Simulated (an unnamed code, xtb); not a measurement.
One start relaxed at several levels (xtb for GFN2-xTB, else the unnamed code in def2-TZVP; the unnamed code runs restricted): C2H8Ge2 (intended: SMILES C=[CH][GeH2][GeH3]), every atom displaced at random, sigma 0.45 A.

```xyz
12

C      0.8443    -2.0288     1.6387
C      0.2441    -0.9633     0.3118
Ge    -0.9176     0.1862     0.2545
Ge    -0.4560     2.1560    -1.8602
H      1.0211    -3.0900     1.7827
H      0.5267    -2.5654     2.7970
H      1.7333    -1.0101    -0.2409
H     -2.0358    -0.2017    -0.6904
H     -0.7780     0.5431     1.7595
H      1.3679     2.5989    -1.3752
H     -1.9594     2.9671    -1.8260
H      0.4093     1.4078    -2.5514
```
Charge 0, spin multiplicity 1.

Bonds are judged by distance (1.2 times the sum of covalent radii, 1.32 for bridging hydrogen, 1.5 where pieces are held stiffly; atoms across a flat four-ring of two O, N, S or halogen bridges, and doubly bridged s-block atoms, are not joined).

| level | first stationary point | lowering from it (kcal/mol) | final structure | point group | C–C bonds (Å) | C–Ge bonds (Å) | Ge–Ge bonds (Å) | lowest mode (cm⁻¹) | rough cost (core-s, shared machine) |
|---|---|---|---|---|---|---|---|---|---|
| GFN2-xTB | very flat minimum (lowest mode 16 cm⁻¹; its symmetry is not resolved) | 0.0 | same bonds | C1 | 1.323 | 1.951 | 2.383 | 16 | - |
| PBE | minimum | 0.0 | same bonds | C1 | 1.338 | 1.954 | 2.443 | 54 | 400 |
| PBE0 | minimum | 0.0 | same bonds | C1 | 1.328 | 1.941 | 2.429 | 56 | 800 |
